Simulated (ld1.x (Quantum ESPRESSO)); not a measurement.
Logarithmic derivatives: californium, TM

* Element: Cf (Z = 98)
* Generator: ld1.x (Quantum ESPRESSO) 7.5
* Type: norm-conserving Troullier–Martins (Kleinman–Bylander form)
* Functional: PBE
* Relativity: scalar-relativistic
* Frozen core: [Xe] 4f14 5d10 5f9
* Valence charge: 11
* Reference configuration: 6s2 6p6 6d1 7s2 7p0
* Partial waves: 6s (bound): rc 1.20 bohr; 6d (bound): rc 2.90 bohr; 6p (bound): rc 1.75 bohr
* Local potential: the p channel
* Core correction: none

Occupied shells without a wave of their own: 7s. They enter only through the test configuration that unscreens the potential.

The phase is arctan(r·u′/u) with u = r·R(r), unwrapped; energies in Ry, scanned from -6 to 5 Ry. A pole is an energy at which the radial function vanishes at the test radius. The pseudo phase is shifted by a multiple of π to meet the all-electron one at the reference energy, and phase errors are pseudo minus all-electron; the curves can meet again beyond the range given. Levels narrower than the energy grid can be missing from the lists of poles.

**Question.** For each channel, where are the poles, and over which energies does the pseudopotential scatter like the atom?

**Answer.**

```tsv
channel	radius (bohr)	reference energy (Ry)	poles, all-electron	poles, pseudo	unbroken range about the reference energy with phases within 0.05 rad	phase error 1 Ry above the reference energy (rad)
s	3.15	-4.42	-4.40, 1.51	-4.40, 1.38	below -0.5	-0.000
p	3.15	-1.99	-1.89, 3.21	-1.89, 3.07	below 0.6	-0.001
d	3.15	-0.13	0.59	0.58	below 2.2	-0.003
```

Phases in the p channel:

| E (Ry) | all-electron | pseudo |
| --- | --- | --- |
| -6.00 | 1.433 | 1.433 |
| -5.74 | 1.429 | 1.429 |
| -5.48 | 1.425 | 1.425 |
| -5.22 | 1.421 | 1.421 |
| -4.96 | 1.417 | 1.417 |
| -4.70 | 1.411 | 1.411 |
| -4.44 | 1.405 | 1.405 |
| -4.18 | 1.399 | 1.399 |
| -3.92 | 1.391 | 1.391 |
| -3.66 | 1.382 | 1.382 |
| -3.40 | 1.371 | 1.371 |
| -3.14 | 1.356 | 1.356 |
| -2.88 | 1.336 | 1.336 |
| -2.62 | 1.303 | 1.303 |
| -2.36 | 1.224 | 1.224 |
| -2.10 | 0.345 | 0.344 |
| -1.84 | -1.622 | -1.622 |
| -1.58 | -1.730 | -1.730 |
| -1.32 | -1.779 | -1.780 |
| -1.06 | -1.819 | -1.820 |
| -0.80 | -1.861 | -1.862 |
| -0.54 | -1.912 | -1.914 |
| -0.28 | -1.982 | -1.985 |
| -0.02 | -2.088 | -2.095 |
| 0.24 | -2.272 | -2.288 |
| 0.50 | -2.634 | -2.675 |
| 0.76 | -3.290 | -3.361 |
| 1.02 | -3.909 | -3.961 |
| 1.28 | -4.235 | -4.266 |
| 1.54 | -4.404 | -4.425 |
| 1.80 | -4.502 | -4.518 |
| 2.06 | -4.567 | -4.581 |
| 2.32 | -4.614 | -4.626 |
| 2.58 | -4.649 | -4.661 |
| 2.84 | -4.678 | -4.690 |
| 3.10 | -4.703 | -4.715 |
| 3.36 | -4.725 | -4.738 |
| 3.62 | -4.745 | -4.760 |
| 3.88 | -4.765 | -4.783 |
| 4.14 | -4.785 | -4.806 |
| 4.40 | -4.807 | -4.833 |
| 4.66 | -4.830 | -4.865 |
| 4.92 | -4.858 | -4.906 |

Timing: the calculation behind this took 2.6 s on one thread (processor not recorded).
